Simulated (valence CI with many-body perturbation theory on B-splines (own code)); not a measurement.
**E1 line list for Hs VI**

Computed by relativistic CI+MBPT: three valence electrons over a frozen Dirac-Fock core [Rn] 5f14, radial functions for each j: 7 s, 7 p, 8 d, 6 f, 4 g, 1 h, with the one-electron correlation potential Σ1 (screened to all orders), the two-electron term Σ2, the three-electron term Σ3, Breit, model QED; selected single and double excitations, second order for the rest, scaled by the run's own slope (own B-spline code, finite nucleus).

No measured levels were compared; by estimate terms of the open shell hold to 2 to 4 % of their energy, and close levels can change places; different configurations can be misplaced against each other by 1,000 to 8,000 cm⁻¹. The list stops below the first excitations out of the core.

Lines 251 to 300 of 600 in falling wavelength, among levels below 30.024 eV, chosen from the strongest by gf and those to the six lowest levels. Wavelengths and rates use the calculated energies, so an error of 2000 cm⁻¹ moves a line at 76.59 nm by 1.5 % and its rate by three times that or more. Electric multipoles are in the length gauge, E1 and E2 with the static RPA response of the core. Weak lines are less certain than strong ones. Lines between different terms over intervals too small for the method are left out, as are lines whose strength nearly cancels. Where a level lies close to another of its J and parity, the split of strength between their lines is uncertain. The highest levels of a list are the least certain.

Levels are named by their leading jj configuration (3d3/2^4 stands for four electrons in 3d with j = 3/2), which in mixed levels can hold well under half, so a name can repeat and another be missing. Letters in brackets count levels of one name in rising energy.

| λ vac (nm) | Upper | Lower | A (s⁻¹) | S (a.u.) with core polarisation | S without |
| --- | --- | --- | --- | --- | --- |
| 76.59 | (6d3/2 6d5/2 7p3/2) J=5/2 [a] | (6d3/2 6d5/2 7s) J=7/2 [a] | 1.80e+09 | 2.39e+00 | 3.22e+00 |
| 76.56 | (6d3/2 6d5/2 7p3/2) J=5/2 [c] | (6d3/2 6d5/2 7s) J=5/2 [b] | 3.10e+08 | 4.12e-01 | 5.67e-01 |
| 76.54 | (6d3/2 6d5/2 7p1/2) J=7/2 [b] | (6d3/2^2 6d5/2) J=7/2 | 1.25e+09 | 2.22e+00 | 3.06e+00 |
| 76.53 | (6d3/2^2 7p3/2) J=1/2 | (6d3/2^2 7s) J=3/2 | 4.11e+08 | 1.82e-01 | 2.20e-01 |
| 76.51 | (6d5/2^2 7p1/2) J=7/2 | (6d3/2 6d5/2^2) J=7/2 [a] | 1.35e+09 | 2.39e+00 | 3.29e+00 |
| 76.48 | (6d3/2 6d5/2 7p1/2) J=3/2 [a] | (6d3/2^2 6d5/2) J=5/2 [a] | 7.80e+08 | 6.89e-01 | 9.55e-01 |
| 76.47 | (6d3/2 6d5/2 7p1/2) J=3/2 [b] | (6d3/2^2 6d5/2) J=1/2 | 1.28e+08 | 1.13e-01 | 1.47e-01 |
| 76.46 | (6d5/2^2 7p3/2) J=5/2 [b] | (6d5/2^2 7s) J=7/2 | 6.93e+08 | 9.17e-01 | 1.20e+00 |
| 76.29 | (6d5/2^2 7p1/2) J=1/2 | (6d5/2^3) J=3/2 | 1.81e+09 | 7.95e-01 | 1.08e+00 |
| 76.26 | (6d3/2 6d5/2 7p3/2) J=7/2 [c] | (6d3/2 6d5/2 7s) J=5/2 [b] | 1.60e+08 | 2.80e-01 | 3.62e-01 |
| 76.25 | (6d3/2 6d5/2 7p3/2) J=7/2 [a] | (6d5/2^3) J=9/2 | 1.27e+08 | 2.23e-01 | 2.93e-01 |
| 76.14 | (6d3/2 6d5/2 7p3/2) J=5/2 [d] | (6d3/2 6d5/2 7s) J=5/2 [b] | 9.18e+08 | 1.20e+00 | 1.62e+00 |
| 76.02 | (6d5/2^2 7p1/2) J=3/2 | (6d3/2^2 7s) J=3/2 | 1.65e+08 | 1.43e-01 | 1.93e-01 |
| 76.02 | (6d3/2 6d5/2 7p3/2) J=7/2 [c] | (6d3/2 6d5/2 7s) J=9/2 | 1.81e+09 | 3.13e+00 | 4.22e+00 |
| 75.71 | (6d3/2^2 7p3/2) J=3/2 [a] | (6d3/2^2 7s) J=3/2 | 3.36e+09 | 2.87e+00 | 3.83e+00 |
| 75.64 | (6d3/2 6d5/2 7p3/2) J=5/2 [b] | (6d3/2 6d5/2 7s) J=5/2 [a] | 2.35e+09 | 3.02e+00 | 3.92e+00 |
| 75.60 | (6d3/2 6d5/2 7p3/2) J=3/2 [c] | (6d3/2 6d5/2 7s) J=5/2 [b] | 2.90e+08 | 2.48e-01 | 3.13e-01 |
| 75.53 | (6d3/2 6d5/2 7p3/2) J=5/2 [c] | (6d3/2 6d5/2 7s) J=3/2 [a] | 2.85e+09 | 3.64e+00 | 4.75e+00 |
| 75.47 | (6d3/2 6d5/2 7p3/2) J=1/2 [b] | (6d3/2 6d5/2^2) J=3/2 [b] | 8.32e+08 | 3.53e-01 | 4.31e-01 |
| 75.44 | (6d5/2^2 7p1/2) J=9/2 | (6d3/2 6d5/2^2) J=7/2 [a] | 1.34e+08 | 2.85e-01 | 3.77e-01 |
| 75.24 | (6d3/2 7s 7p1/2) J=5/2 | (6d3/2 6d5/2^2) J=3/2 [a] | 6.72e+08 | 8.48e-01 | 1.14e+00 |
| 75.11 | (6d3/2 6d5/2 7p3/2) J=5/2 [d] | (6d3/2 6d5/2 7s) J=3/2 [a] | 1.09e+09 | 1.37e+00 | 1.83e+00 |
| 75.05 | (6d5/2^2 7p3/2) J=5/2 [b] | (6d5/2^2 7s) J=5/2 | 8.63e+08 | 1.08e+00 | 1.40e+00 |
| 75.05 | (6d3/2 7s 7p3/2) J=3/2 [b] | (6d5/2^2 7s) J=3/2 | 9.77e+08 | 8.15e-01 | 1.10e+00 |
| 74.98 | (6d3/2 6d5/2 7p3/2) J=3/2 [a] | (6d3/2^2 7s) J=1/2 | 1.08e+09 | 8.98e-01 | 1.17e+00 |
| 74.96 | (6d3/2^2 7p3/2) J=5/2 | (6d3/2^2 7s) J=3/2 | 1.32e+09 | 1.64e+00 | 2.16e+00 |
| 74.80 | (6d3/2 6d5/2 7p1/2) J=3/2 [b] | (6d3/2^2 6d5/2) J=3/2 | 9.56e+08 | 7.90e-01 | 1.08e+00 |
| 74.75 | (6d3/2 7s 7p1/2) J=1/2 | (6d3/2 6d5/2^2) J=3/2 [a] | 2.78e+09 | 1.15e+00 | 1.55e+00 |
| 74.74 | (6d3/2^2 7p3/2) J=7/2 | (6d3/2 6d5/2^2) J=9/2 | 1.50e+08 | 2.48e-01 | 3.07e-01 |
| 74.66 | (6d3/2 7s 7p3/2) J=7/2 | (6d5/2^2 7s) J=5/2 | 7.76e+08 | 1.27e+00 | 1.65e+00 |
| 74.64 | (6d3/2 7s 7p1/2) J=5/2 | (6d3/2^2 7s) J=5/2 | 2.00e+09 | 2.46e+00 | 3.34e+00 |
| 74.54 | (6d3/2 6d5/2 7p3/2) J=5/2 [c] | (6d3/2 6d5/2 7s) J=5/2 [a] | 8.06e+08 | 9.88e-01 | 1.34e+00 |
| 74.48 | (6d3/2 7s 7p1/2) J=3/2 [b] | (6d3/2 6d5/2^2) J=3/2 [a] | 5.89e+08 | 4.80e-01 | 6.50e-01 |
| 74.44 | (6d5/2^2 7p3/2) J=1/2 | (6d3/2 6d5/2 7s) J=1/2 | 3.10e+08 | 1.26e-01 | 1.55e-01 |
| 74.33 | (6d3/2 6d5/2 7p1/2) J=5/2 [b] | (6d3/2^2 6d5/2) J=5/2 [a] | 9.90e+08 | 1.20e+00 | 1.63e+00 |
| 74.28 | (6d3/2 6d5/2 7p3/2) J=7/2 [b] | (6d3/2 6d5/2 7s) J=7/2 [a] | 1.37e+09 | 2.21e+00 | 2.93e+00 |
| 74.25 | (6d3/2 6d5/2 7p3/2) J=7/2 [c] | (6d3/2 6d5/2 7s) J=5/2 [a] | 1.20e+09 | 1.94e+00 | 2.48e+00 |
| 74.14 | (6d3/2 6d5/2 7p3/2) J=5/2 [d] | (6d3/2 6d5/2 7s) J=5/2 [a] | 2.39e+08 | 2.88e-01 | 3.76e-01 |
| 74.06 | (6d5/2 7s 7p1/2) J=3/2 | (6d3/2 6d5/2^2) J=3/2 [b] | 4.12e+08 | 3.31e-01 | 4.28e-01 |
| 74.04 | (6d3/2^2 7p1/2) J=1/2 | (6d3/2^3) J=3/2 | 2.55e+09 | 1.02e+00 | 1.42e+00 |
| 73.97 | (6d5/2 7s 7p1/2) J=7/2 | (6d3/2 6d5/2 7s) J=7/2 [a] | 7.24e+08 | 1.16e+00 | 1.63e+00 |
| 73.89 | (6d3/2 7s 7p1/2) J=3/2 [b] | (6d3/2^2 7s) J=5/2 | 1.56e+09 | 1.25e+00 | 1.73e+00 |
| 73.86 | (6d3/2 6d5/2 7p3/2) J=1/2 [b] | (6d3/2 6d5/2 7s) J=3/2 [a] | 3.60e+08 | 1.43e-01 | 1.81e-01 |
| 73.83 | (6d5/2^2 7p3/2) J=9/2 | (6d3/2 6d5/2 7s) J=7/2 [b] | 1.07e+08 | 2.12e-01 | 2.81e-01 |
| 73.57 | (6d3/2 6d5/2 7p3/2) J=5/2 [e] | (6d3/2 6d5/2^2) J=3/2 [b] | 3.44e+08 | 4.06e-01 | 5.00e-01 |
| 73.46 | (6d5/2 7s 7p1/2) J=3/2 | (6d3/2 6d5/2 7s) J=5/2 [b] | 1.09e+09 | 8.52e-01 | 1.14e+00 |
| 73.46 | (6d3/2^2 7p3/2) J=3/2 [b] | (6d3/2 6d5/2^2) J=5/2 [b] | 8.41e+08 | 6.58e-01 | 8.69e-01 |
| 73.41 | (6d3/2^2 7p3/2) J=5/2 | (6d3/2 6d5/2^2) J=7/2 [a] | 7.61e+08 | 8.91e-01 | 1.20e+00 |
| 72.97 | (6d3/2 6d5/2 7p3/2) J=5/2 [e] | (6d3/2 6d5/2 7s) J=5/2 [b] | 7.10e+08 | 8.17e-01 | 1.15e+00 |
| 72.96 | (6d5/2 7s 7p1/2) J=7/2 | (6d5/2^3) J=9/2 | 9.38e+07 | 1.44e-01 | 2.02e-01 |

Cost: the calculation behind this took 1.7 min of wall time on one thread of Intel Xeon at 2.3 GHz. The host was shared with other jobs.
